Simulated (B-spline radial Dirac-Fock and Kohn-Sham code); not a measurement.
**No³⁺: non-radiative channels of the N5 vacancy**

System: No³⁺, 1s2 2s2 2p6 3s2 3p6 3d10 4s2 4p6 4d10 4f14 5s2 5p6 5d10 5f13 6s2 6p6, inside a Watson sphere of charge -3 and radius 2 Å (a model of the Madelung potential; inside it an electron's potential energy is raised by 21.6 eV).

Input file task.json (cfg lists n, l and occupation; rrms is the nuclear radius in fm):

```json
{"items": [{
  "Z": 102,
  "q": 3,
  "cfg": [[1, 0, 2], [2, 0, 2], [2, 1, 6], [3, 0, 2], [3, 1, 6], [3, 2, 10], [4, 0, 2], [4, 1, 6], [4, 2, 10], [4, 3, 14], [5, 0, 2], [5, 1, 6], [5, 2, 10], [5, 3, 13], [6, 0, 2], [6, 1, 6]],
  "A": 259,
  "rrms": 5.8989,
  "watson": [-3, 2.0],
  "do": ["binding", "quiet", "decay"],
  "holes": ["K", "L1", "L2", "L3", "M1", "M2", "M3", "M4", "M5", "N1", "N2", "N3", "N4", "N5", "N6", "N7"]
}]}
```

Launch: `python xray_run.py task.json out`

These are calculated numbers from a radial finite-basis atomic code; the model is independent-particle radiative and Coulomb Auger rates from relativistic LDA hole-state orbitals, with Dirac-Fock energies. Kinetic energies are configuration averages from the vacuum level; the two-hole energies are estimated from single-hole states.

```csv
transition,kinetic energy (eV),width (meV),share (%)
N5-N6O3,–,109,1.8
N5-N7O3,–,860,14.1
N5-N6O5,–,769,12.7
N5-N7O4,–,883,14.5
N5-N7O5,–,1510,24.8
N5-N7P1,–,184,3.0
N5-N7P2,–,164,2.7
N5-O1O5,392.7,97.3,1.6
N5-N7P3,–,122,2.0
N5-N7O7,–,146,2.4
N5-O2O5,480.4,94.4,1.6
N5-O3O5,591.7,120,2.0
N5-O4O5,720.5,124,2.0
N5-O5O5,737.3,137,2.2
N5-O5O6,884.3,103,1.7
N5-O5O7,887.6,123,2.0
```

A dash stands for an energy that rests on an unreliable hole state.

Coster-Kronig rates are the weakest part of this model and often come out 1.5 to 2.5 times too large. The listed channels hold 91 % of the non-radiative rate. Summed by principal shells, of 6.08 eV in all: NNO 73.3 %, NOO 17.1 %, NNP 8.4 %, NOP 1.1 %.
